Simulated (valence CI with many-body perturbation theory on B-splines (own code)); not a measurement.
Results of a calculation; reference values are marked as such.
# Sensitivity of CI+MBPT for Fl CII

Level of theory: configuration interaction combined with many-body perturbation theory (CI+MBPT): three valence electrons over a frozen Dirac-Fock core [Ne], a basis of 6 s, 6 p, 5 d, 3 f, 1 g functions for each j, with the one-electron correlation potential Σ1, the two-electron term Σ2, the three-electron term Σ3, Breit, model QED; selected CI, second order for the rest, scaled by the run's own slope (own B-spline code, finite nucleus).

The last digits are not significant, and no measured levels were compared; by estimate large intervals hold to a few tenths of a per cent, small ones and those within an open d or f shell to about a per cent. The start configuration was taken from a lighter ion of the sequence.

The reference run has the lowest level (3s^2 3p1/2) J=1/2 and an ionisation energy of 20616.5 eV. Its largest variational space holds 2895 state functions.

Levels are named by their leading jj configuration (3d3/2^4 stands for four electrons in 3d with j = 3/2), which in mixed levels can hold well under half, so a name can repeat and another be missing. Letters in brackets count levels of one name in rising energy.

| Level | Reference (eV) | Shift (cm⁻¹) |
| --- | --- | --- |
| (3s 3p1/2^2) J=1/2 | 329.8 | +159540 |
| (3s^2 3p3/2) J=3/2 | 3356.7 | +7574 |
| (3s 3p1/2 3p3/2) J=3/2 [a] | 3626.0 | +163441 |
| (3s 3p1/2 3p3/2) J=5/2 | 3658.8 | +165097 |
| (3s 3p1/2 3p3/2) J=3/2 [b] | 3685.2 | +133885 |
| (3s 3p1/2 3p3/2) J=1/2 | 3711.7 | +165407 |
| (3s^2 3d3/2) J=3/2 | 3775.2 | +99029 |
| (3s 3p1/2 3d3/2) J=3/2 [a] | 3985.6 | +230075 |
| (3p1/2^2 3p3/2) J=3/2 | 4022.6 | +286786 |
| (3s 3p1/2 3d3/2) J=5/2 | 4022.6 | +223151 |
| (3s 3p1/2 3d3/2) J=1/2 | 4077.9 | +223180 |
| (3s 3p1/2 3d3/2) J=3/2 [b] | 4103.1 | +252101 |

The ionisation energy moves by +7.7 eV.

(1) Which of these changes was made?
A. Davidson tolerance 2e-05 → 0.03
B. natural orbitals for correlation on → off; orbitals per symmetry with explicit Σ2 and valence Breit (the others get mean screening factors) 5 → 4
C. logarithmic knot step 0.27 → 0.4
D. QED terms on → off

Answers

(1) D. QED terms on → off.

Timing: 4 timed runs behind this took 7.5 to 9.4 s of wall time each, on one thread of Arm Neoverse V1. The hosts were shared, so the times are rough.
